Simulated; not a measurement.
Values are calculated unless marked as measured or tabulated.
Fractional charge and spin in the 6s shell of einsteinium: the spin-up occupation runs from 0 to 1 and the spin-down occupation from 0 to 1; the fullest corner is Es2+, [Xe] 4f14 5d10 5f(up 5.5, down 5.5) 6p6 6s(up 1, down 1). Level of theory: scalar-relativistic Kohn-Sham, PBEsol, spin-polarised, spherical densities, finite nucleus; Fermi nuclear charge, rms radius of each element as measured or else 0.836 A^(1/3) + 0.57 fm (a radial shooting solver on a logarithmic mesh with Libxc functionals). Energy (eV) above the fullest corner. The planes named below are the two flat planes that join the four corners, with an edge along up + down = one added electron.

down \ up,0,0.25,0.5,0.75,1
0,173.634,148.676,124.644,101.528,79.316
0.25,148.676,124.694,101.626,79.462,58.188
0.5,124.644,101.626,79.510,58.284,37.936
0.75,101.528,79.462,58.284,37.984,18.545
1,79.316,58.188,37.936,18.545,0.000

Corners above the fullest one (they belong to Es3+ and the next ion): (up 1, down 0) 79.316 eV, (up 0, down 1) 79.316 eV, (up 0, down 0) 173.63 eV. With half an added electron in each spin the energy lies 0.194 eV from the planes, and with half an added electron in spin up alone -1.831 eV. The planes are only a guide here: the flat-plane condition holds for ground states with one frontier orbital, while this shell lies below other occupied shells, so the corners above the fullest one are inner-hole states and not the ground states of those ions.

Timing: 15 timed runs behind this took 0.45 to 0.51 s of wall time each (median 0.48 s), on one thread (processor not recorded).
